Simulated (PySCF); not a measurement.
Isomers of C5H13ClOSi2.

All values: PBE0/pcSseg-1 (PySCF) at GFN2-xTB geometries, gas phase, one conformer each.

(1) Rank by the highest IAO charge on any atom, highest value first.
A. `[SiH3:1][CH2:2][C@@H:3]1[CH2:4][C@:5]1([Cl:6])[CH2:7][O:8][SiH3:9]` with Si1–C2–C3–C4 -82°, C4–C5–C7–O8 -137°, C5–C7–O8–Si9 -50°
B. `[CH3:1][C@H:2]([Cl:3])/[C:4](=[CH:5]/[O:6][SiH3:7])[CH2:8][SiH3:9]` with C1–C2–C4–C5 -129°, C4–C5–O6–Si7 -173°, C2–C4–C8–Si9 151°
C. `[CH3:1][CH2:2][O:3][CH2:4]/[CH:5]=[C:6](/[Cl:7])[SiH2:8][SiH3:9]` with C1–C2–O3–C4 178°, C2–O3–C4–C5 170°, O3–C4–C5–C6 -24°, C5–C6–Si8–Si9 84°
D. `[SiH3:1][O:2][Si@H:3]([Cl:4])[CH2:5][CH:6]1[CH2:7][CH2:8][CH2:9]1` with Si1–O2–Si3–Cl4 75°, O2–Si3–C5–C6 48°, Si3–C5–C6–C7 74°, C5–C6–C7–C8 133°, C6–C7–C8–C9 -13°, C7–C8–C9–C6 13°, C5–C6–C9–C8 -134°
E. `[CH2:1]=[C:2]([Cl:3])[SiH2:4][O:5][SiH2:6][CH:7]([CH3:8])[CH3:9]` with C1–C2–Si4–O5 -138°, C2–Si4–O5–Si6 27°, Si4–O5–Si6–C7 46°, O5–Si6–C7–C8 58°

(2) Rank by the highest Hirshfeld charge on any atom, highest value first.
A. `[SiH3:1][CH2:2][C@@H:3]1[CH2:4][C@:5]1([Cl:6])[CH2:7][O:8][SiH3:9]` with Si1–C2–C3–C4 -82°, C4–C5–C7–O8 -137°, C5–C7–O8–Si9 -50°
B. `[CH3:1][C@H:2]([Cl:3])/[C:4](=[CH:5]/[O:6][SiH3:7])[CH2:8][SiH3:9]` with C1–C2–C4–C5 -129°, C4–C5–O6–Si7 -173°, C2–C4–C8–Si9 151°
C. `[CH3:1][CH2:2][O:3][CH2:4]/[CH:5]=[C:6](/[Cl:7])[SiH2:8][SiH3:9]` with C1–C2–O3–C4 178°, C2–O3–C4–C5 170°, O3–C4–C5–C6 -24°, C5–C6–Si8–Si9 84°
D. `[SiH3:1][O:2][Si@H:3]([Cl:4])[CH2:5][CH:6]1[CH2:7][CH2:8][CH2:9]1` with Si1–O2–Si3–Cl4 75°, O2–Si3–C5–C6 48°, Si3–C5–C6–C7 74°, C5–C6–C7–C8 133°, C6–C7–C8–C9 -13°, C7–C8–C9–C6 13°, C5–C6–C9–C8 -134°
E. `[CH2:1]=[C:2]([Cl:3])[SiH2:4][O:5][CH2:6][SiH:7]([CH3:8])[CH3:9]` with C1–C2–Si4–O5 0°, C2–Si4–O5–C6 180°, Si4–O5–C6–Si7 180°, O5–C6–Si7–C8 60°

(3) Rank by the lowest Hirshfeld charge on any atom, highest value first.
A. `[CH3:1][CH2:2][O:3][CH2:4]/[CH:5]=[C:6](/[Cl:7])[SiH2:8][SiH3:9]` with C1–C2–O3–C4 178°, C2–O3–C4–C5 170°, O3–C4–C5–C6 -24°, C5–C6–Si8–Si9 84°
B. `[CH3:1][C@H:2]([Cl:3])/[C:4](=[CH:5]/[O:6][SiH3:7])[CH2:8][SiH3:9]` with C1–C2–C4–C5 -129°, C4–C5–O6–Si7 -173°, C2–C4–C8–Si9 151°
C. `[SiH3:1][CH2:2][C@@H:3]1[CH2:4][C@:5]1([Cl:6])[CH2:7][O:8][SiH3:9]` with Si1–C2–C3–C4 -82°, C4–C5–C7–O8 -137°, C5–C7–O8–Si9 -50°
D. `[CH2:1]=[C:2]([Cl:3])[SiH2:4][O:5][SiH2:6][CH:7]([CH3:8])[CH3:9]` with C1–C2–Si4–O5 -138°, C2–Si4–O5–Si6 27°, Si4–O5–Si6–C7 46°, O5–Si6–C7–C8 58°

## Answers

(1) D (+1.147 e), E (+1.020 e), B (+0.873 e), A (+0.855 e), C (+0.470 e).

(2) D (+0.420 e), B (+0.404 e), E (+0.383 e), A (+0.351 e), C (+0.214 e).

(3) A (-0.117 e), B (-0.162 e), C (-0.222 e), D (-0.298 e).

All values together:

```tsv
SMILES	μ (D)	HOMO (eV)	LUMO (eV)	lowest IAO charge (e)	highest IAO charge (e)	lowest Hirshfeld charge (e)	highest Hirshfeld charge (e)
C[C@H](Cl)/C(=C/O[SiH3])C[SiH3]	3.32	-6.76	-0.07	-0.578 (O)	+0.873 (Si)	-0.162 (C)	+0.404 (Si)
[SiH3]C[C@@H]1C[C@]1(Cl)CO[SiH3]	1.43	-7.69	0.42	-0.640 (O)	+0.855 (Si)	-0.222 (O)	+0.351 (Si)
C=C(Cl)[SiH2]OC[SiH](C)C	2.25	-7.48	-0.45	-0.718 (C)	+1.023 (Si)	-0.214 (C)	+0.383 (Si)
C=C(Cl)[SiH2]O[SiH2]C(C)C	1.79	-7.67	-0.79	-0.880 (O)	+1.020 (Si)	-0.298 (O)	+0.399 (Si)
CCOC/C=C(/Cl)[SiH2][SiH3]	4.12	-7.10	-0.60	-0.420 (C)	+0.470 (Si)	-0.117 (C)	+0.214 (Si)
[SiH3]O[Si@H](Cl)CC1CCC1	1.86	-7.89	0.15	-0.886 (O)	+1.147 (Si)	-0.303 (O)	+0.420 (Si)
```

Conformers: `[CH3:1][C@H:2]([Cl:3])/[C:4](=[CH:5]/[O:6][SiH3:7])[CH2:8][SiH3:9]` with C1–C2–C4–C5 -129°, C4–C5–O6–Si7 -173°, C2–C4–C8–Si9 151°; `[SiH3:1][CH2:2][C@@H:3]1[CH2:4][C@:5]1([Cl:6])[CH2:7][O:8][SiH3:9]` with Si1–C2–C3–C4 -82°, C4–C5–C7–O8 -137°, C5–C7–O8–Si9 -50°; `[CH2:1]=[C:2]([Cl:3])[SiH2:4][O:5][CH2:6][SiH:7]([CH3:8])[CH3:9]` with C1–C2–Si4–O5 0°, C2–Si4–O5–C6 180°, Si4–O5–C6–Si7 180°, O5–C6–Si7–C8 60°; `[CH2:1]=[C:2]([Cl:3])[SiH2:4][O:5][SiH2:6][CH:7]([CH3:8])[CH3:9]` with C1–C2–Si4–O5 -138°, C2–Si4–O5–Si6 27°, Si4–O5–Si6–C7 46°, O5–Si6–C7–C8 58°; `[CH3:1][CH2:2][O:3][CH2:4]/[CH:5]=[C:6](/[Cl:7])[SiH2:8][SiH3:9]` with C1–C2–O3–C4 178°, C2–O3–C4–C5 170°, O3–C4–C5–C6 -24°, C5–C6–Si8–Si9 84°; `[SiH3:1][O:2][Si@H:3]([Cl:4])[CH2:5][CH:6]1[CH2:7][CH2:8][CH2:9]1` with Si1–O2–Si3–Cl4 75°, O2–Si3–C5–C6 48°, Si3–C5–C6–C7 74°, C5–C6–C7–C8 133°, C6–C7–C8–C9 -13°, C7–C8–C9–C6 13°, C5–C6–C9–C8 -134°.

Timing: 6 timed runs behind this (PBE0/pcSseg-1 NMR shielding; inputs of 22 atoms) needed 64 s to 2.3 min of wall time each (median 1.9 min), on one thread of various Arm Neoverse and Intel Xeon processors. The hosts were shared with other jobs, which can slow a run.
